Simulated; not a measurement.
Reactions of `FC1=CC(F)C1F`.

Gas-phase electronic energies from the program, PBE0-D4/def2-TZVP geometries. CCSD(T)/CBS is the MP2 limit (def2-TZVPP, def2-QZVPP) plus CCSD(T) − MP2 in def2-TZVPP, frozen cores. This one scheme is used for every species, atoms too. Functionals use def2-TZVPP. Open shells (•) are unrestricted, without spin–orbit coupling. Spin–orbit coupling would lower the free atoms: a little for C, F.

```json
{"reaction": "`FC1=C[C@H](F)[C@H]1F` + H₂ → `F[C@@H]1C=C[C@H]1F` + H–F", "revPBE-D4 (kcal/mol)": "-17.2", "CCSD(T)/CBS(def2) (kcal/mol)": "-23.1"}
{"reaction": "`FC1=C[C@H](F)[C@H]1F` → `CC#CC(F)(F)F`", "revPBE-D4 (kcal/mol)": "-4.4", "CCSD(T)/CBS(def2) (kcal/mol)": "-8.6"}
{"reaction": "`FC1=C[C@H](F)[C@H]1F` → 4 C• + 3 F• + 3 H•", "revPBE-D4 (kcal/mol)": "1044.6", "CCSD(T)/CBS(def2) (kcal/mol)": "1028.9"}
{"reaction": "`FC1=C[C@H](F)[C@H]1F` → `FCC#CC(F)F`", "revPBE-D4 (kcal/mol)": "12.8", "CCSD(T)/CBS(def2) (kcal/mol)": "8.9"}
{"reaction": "`FC1=C[C@H](F)[C@H]1F` → `FC1=C(F)C(F)C1`", "revPBE-D4 (kcal/mol)": "1.1", "CCSD(T)/CBS(def2) (kcal/mol)": "2.8"}
{"reaction": "`FC1=C[C@H](F)[C@H]1F` → `FC1=CCC1(F)F`", "revPBE-D4 (kcal/mol)": "-5.0", "CCSD(T)/CBS(def2) (kcal/mol)": "-5.5"}
{"reaction": "`FC1=C[C@H](F)[C@H]1F` + H₂ → `FC1=CCC1F` + H–F", "revPBE-D4 (kcal/mol)": "-18.6", "CCSD(T)/CBS(def2) (kcal/mol)": "-22.5"}
{"reaction": "`FC1=C[C@H](F)[C@H]1F` + H₂ → `FC1=CC(F)C1` + H–F", "revPBE-D4 (kcal/mol)": "-20.9", "CCSD(T)/CBS(def2) (kcal/mol)": "-24.8"}
```

Largest T1 diagnostic: 0.012, for `FC1=C(F)C(F)C1`.

Wall-clock times of runs on species here (2 to 10 atoms): CCSD(T)/def2-QZVPP single point (2 runs), 0.15 to 0.75 s each on 2 threads; CCSD(T)/def2-TZVPP single point (10 runs), 0.1 s to 6 min each on 2 to 4 threads. They ran on various Arm Neoverse and Intel Xeon processors (where recorded). Some hosts were shared with other jobs. The program was a development build.
